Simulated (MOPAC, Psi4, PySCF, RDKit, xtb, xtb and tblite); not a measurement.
Two geometries of SMILES C(#C)[SiH2]CC (C4H8Si), singlet, relaxed at GFN2-xTB with one dihedral held; other torsions can differ between them too.

Structure A

```
13

C     -2.7442     0.9645     0.0043
C     -1.8918     0.1167    -0.0076
Si    -0.5698    -1.1795    -0.0179
C      1.0327    -0.4407     0.7159
C      0.8016     0.8026     1.5692
H     -3.4931     1.7041     0.0168
H     -0.3519    -1.6154    -1.4032
H     -1.0501    -2.2913     0.8153
H      1.7209    -0.1829    -0.0923
H      1.5408    -1.1963     1.3183
H      0.3359     1.5899     0.9808
H      0.1458     0.5788     2.4082
H      1.7435     1.1811     1.9653
```

Structure B

```
13

C      2.7169     0.9707    -0.0034
C      1.8771     0.1102     0.0033
Si     0.5702    -1.2016     0.0209
C     -1.0299    -0.4393     0.7395
C     -2.2087    -0.4835    -0.2282
H      3.4541     1.7220    -0.0100
H      0.3609    -1.6499    -1.3619
H      1.0417    -2.3138     0.8572
H     -1.3093    -0.9634     1.6556
H     -0.8489     0.5990     1.0246
H     -2.4456    -1.5096    -0.5029
H     -1.9804     0.0674    -1.1384
H     -3.0965    -0.0405     0.2219
```

Problem. Which is lower in energy at the level DF-MP2 (frozen core)/cc-pVTZ // GFN2-xTB (Psi4), and by how much?

Solution. A is lower, by 0.82 kcal/mol (dihedral C2–Si3–C4–C5: 20° in A, 120° in B).

E(B) − E(A) in kcal/mol at the other levels, on the same two geometries: GFN2-xTB (xtb and tblite) 0.27; MMFF94 // GFN2-xTB (RDKit) -0.17; B3LYP/def2-TZVP // GFN2-xTB (Psi4) 0.11; B3LYP-D3(BJ)/def2-TZVP // GFN2-xTB (Psi4) 0.56; PBE/def2-TZVP // GFN2-xTB (Psi4) 0.27; PBE-D3(BJ)/def2-TZVP // GFN2-xTB (Psi4) 0.54; wB97X-D/def2-TZVP // GFN2-xTB (Psi4) 0.54; HF/cc-pVTZ // GFN2-xTB (Psi4) -0.01; UFF // GFN2-xTB (RDKit) 0.10; PM3, restricted, heats of formation // GFN2-xTB (MOPAC) -0.42; AM1, restricted, heats of formation // GFN2-xTB (MOPAC) -0.58; GFN1-xTB // GFN2-xTB (xtb) 0.36; restricted B3LYP/6-31G*, spherical d // GFN2-xTB (PySCF) 0.19; restricted Hartree-Fock/STO-3G // GFN2-xTB (PySCF) 0.10; restricted LDA (SVWN5)/6-31G*, spherical d // GFN2-xTB (PySCF) 0.78; restricted M06-2X/6-31G*, spherical d // GFN2-xTB (PySCF) 0.74.

MMFF94 has few fitted parameters for silicon.
